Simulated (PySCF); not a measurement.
## Electron correlation in Cm⁺ (curium, charge +1)

[Rn] 5f7 7s1 7p1, high-spin 10P determinant (an excited configuration). Calculation: PySCF 2.14, in cc-pVDZ-X2C; scalar relativity by spin-free X2C-1e. Frozen: [Xe] 4f14 5d10; 17 electrons correlated.

```
  level  correlation energy (mhartree)
   CCSD                        -427.77
    (T)                         -10.63
CCSD(T)                        -438.40
```

Diagnostics: T1 = 0.023, D1 = 0.1255, largest double amplitude 0.047.

Question: Is a single reference adequate?

Answer: Yes, within this model without spin-orbit coupling: T1 lies below 0.03 and no double amplitude reaches 0.07.

The basis was made for the ground configuration and has no added diffuse functions, which can raise the energy of the promoted electron.
